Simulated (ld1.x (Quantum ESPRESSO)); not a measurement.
## Fr (Z = 87) TM: all-electron and pseudo phase curves

* Element: Fr
* Generator: ld1.x (Quantum ESPRESSO) 7.5
* Type: norm-conserving Troullier–Martins (Kleinman–Bylander form)
* Functional: PBE
* Relativity: non-relativistic
* Frozen core: [Xe] 4f14 5d10 6s2
* Valence charge: 7
* Reference configuration: 6p6 6d0 7s0 7p0 (charge +1)
* Partial waves: 6p (bound): rc 3.40 bohr; 6d (bound, empty): rc 4.20 bohr; 7s (bound, empty): rc 3.75 bohr
* Local potential: the s channel
* Core correction: a·sin(br)/r model core, default radius (core density twice the valence density)

The phase is arctan(r·u′/u) with u = r·R(r), unwrapped; energies in Ry, scanned from -3 to 5 Ry. A pole is an energy at which the radial function vanishes at the test radius. The pseudo phase is shifted by a multiple of π to meet the all-electron one at the reference energy, and phase errors are pseudo minus all-electron; the curves can meet again beyond the range given. Levels narrower than the energy grid can be missing from the lists of poles.

```
channel  radius (bohr)  reference energy (Ry)  poles, all-electron     poles, pseudo  unbroken range about the reference energy with phases within 0.05 rad  phase error 1 Ry above the reference energy (rad)
      s           4.55                  -0.38    -2.01, 0.59, 3.97  0.20, 1.26, 3.83                                                           -1.9 to -0.1                                             -2.815
      p           4.55                  -1.27    -1.23, 1.14, 4.65       -1.23, 1.93                                                             below -0.6                                             +0.168
      d           4.55                  -0.35          -0.06, 2.31       -0.04, 3.09                                                              below 0.4                                             +0.142
```

Phases in the s channel:

```csv
E (Ry),all-electron,pseudo
-3.00,1.424,-1.716
-2.52,1.403,-1.733
-2.04,0.630,-1.759
-1.56,-1.788,-1.803
-1.08,-1.881,-1.895
-0.60,-2.238,-2.250
-0.12,-4.251,-4.293
0.36,-4.647,-4.981
0.84,-4.766,-7.739
1.32,-4.873,-7.865
1.80,-5.154,-7.952
2.28,-7.189,-8.144
2.76,-7.678,-10.440
3.24,-7.782,-10.892
3.72,-7.834,-10.981
4.20,-7.872,-11.040
4.68,-7.910,-11.121
```

The calculation behind this took 1.4 s of wall time on one thread (processor not recorded).
